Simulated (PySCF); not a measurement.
C$_{3}$H$_{12}$AsIn, charge +1, doublet, geometry from GFN2-xTB (such geometries of metal compounds can be far from the true shape) (a state made from the parent by changing its charge; the spin is typed, not shown lowest) (all electrons, no relativity), with bond 4-2 at 2.0 times its length. Base run: B3LYP/3-21G (PySCF).

The PySCF input:
```python
from pyscf import gto, scf, dft

mol = gto.Mole()
mol.atom = '''
    In   -0.017698    0.367594    0.897751
    C     2.187991    1.169773    0.701225
    H     2.762106    0.423791    1.239998
    H     2.267186    3.132330    1.622250
    H     2.396088    1.186122   -0.364088
    C    -0.985821   -1.250846    2.094302
    H    -1.956853   -1.468558    1.649326
    H    -1.108155   -0.916132    3.123500
    H    -0.342769   -2.130235    2.057625
    C    -0.683938    2.395367   -0.096893
    H    -0.511777    3.179738    0.632334
    H    -1.737406    2.223779   -0.292083
    H    -0.091215    2.511458   -0.998829
    As   -0.103554   -1.052525   -1.838750
    H     0.554745   -2.352965   -2.132010
    H     0.363863   -0.469211   -3.128252
    H    -1.381137   -1.503349   -2.452116
'''
mol.basis = '3-21g'
mol.charge = 1
mol.spin = 1
mol.verbose = 4
mol.build()

mf = dft.UKS(mol)
mf.xc = 'b3lyp'
mf.kernel()
```

The base run was repeated with changes; each row names its change, and settings that it needs were set with it.

```json
[
 {"change": "base", "ΔE vs base (mEh)": "0.000", "SCF cycles": "17", "<S^2>": "0.774", "outcome": "converged"},
 {"change": "diis_space = 20", "ΔE vs base (mEh)": "0.000", "SCF cycles": "16", "<S^2>": "0.774", "outcome": "converged"},
 {"change": "init_guess = 1e", "ΔE vs base (mEh)": "-1.107", "SCF cycles": "26", "<S^2>": "1.000", "outcome": "another SCF solution"},
 {"change": "conv_tol_grad = 1e-7", "ΔE vs base (mEh)": "0.000", "SCF cycles": "29", "<S^2>": "0.774", "outcome": "converged"},
 {"change": "level_shift = 0.3 (with mf.max_cycle = 100)", "ΔE vs base (mEh)": "0.000", "SCF cycles": "39", "<S^2>": "0.774", "outcome": "converged"},
 {"change": "level_shift = 0.5 (with mf.max_cycle = 100)", "ΔE vs base (mEh)": "0.000", "SCF cycles": "63", "<S^2>": "0.774", "outcome": "converged"},
 {"change": "init_guess = atom", "ΔE vs base (mEh)": "0.000", "SCF cycles": "20", "<S^2>": "0.774", "outcome": "converged"},
 {"change": "diis = off; damp = 0.6 (with mf.diis_start_cycle = 200; with mf.max_cycle = 150)", "ΔE vs base (mEh)": "-5.428", "SCF cycles": "85", "<S^2>": "1.139", "outcome": "another SCF solution"},
 {"change": "init_guess = mod_huckel", "ΔE vs base (mEh)": "0.000", "SCF cycles": "22", "<S^2>": "0.774", "outcome": "converged"},
 {"change": "diis = off (with mf.max_cycle = 100)", "ΔE vs base (mEh)": "-", "SCF cycles": "100", "<S^2>": "-", "outcome": "not converged"},
 {"change": "solver = newton; init_guess = 1e", "ΔE vs base (mEh)": "-", "SCF cycles": "-", "<S^2>": "-", "outcome": "cut at the time limit"},
 {"change": "diis_space = 12", "ΔE vs base (mEh)": "0.000", "SCF cycles": "16", "<S^2>": "0.774", "outcome": "converged"}
]
```

A guess, shift, damping, solver or small numerical setting can't move a converged solution much, so rows marked as another SCF solution ended in a different state.

Open shells are given as the SCF converged; they aren't shown to be the lowest states, and a large step between rows can be another state.
